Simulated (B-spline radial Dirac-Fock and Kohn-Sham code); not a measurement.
X-ray scattering factor of Pa

System: the Pa atom, [Rn] 5f1 6d2 7s2 (an excited configuration).

Level of theory: Dirac-Fock orbitals of the configuration average with a finite nucleus; a B-spline atomic structure program. f₀ is the Fourier transform of the spherical electron density, S the Waller-Hartree incoherent function, and s = sin θ/λ.

```tsv
s (Å⁻¹)	f₀	S
0	91.000	0.000
0.05	89.110	2.368
0.1	84.895	6.047
0.15	80.269	9.324
0.2	75.824	12.445
0.25	71.622	15.367
0.3	67.698	18.137
0.35	64.082	20.730
0.4	60.765	23.084
0.45	57.712	25.212
0.5	54.883	27.182
0.6	49.768	30.888
0.7	45.274	34.387
0.8	41.346	37.652
0.9	37.925	40.659
1	34.930	43.388
1.1	32.273	45.826
1.2	29.880	47.990
1.4	25.712	51.698
1.6	22.267	54.905
1.8	19.521	57.817
2	17.424	60.507
2.5	14.176	66.367
3	12.141	70.904
3.5	10.314	74.225
4	8.633	76.705
5	6.242	80.256
6	5.055	82.725
```

f₀ starts at the number of electrons, 91, and has fallen to half at s ≈ 0.69 Å⁻¹. The sum of ⟨r²⟩ over the electrons is 112.1 bohr². It fixes the forward electron scattering factor, f_e(0) = (a₀/3)Σ⟨r²⟩ = 19.769 Å.

Values without a named source are computed, but for edge energies of neutral atoms, which are taken from tables.
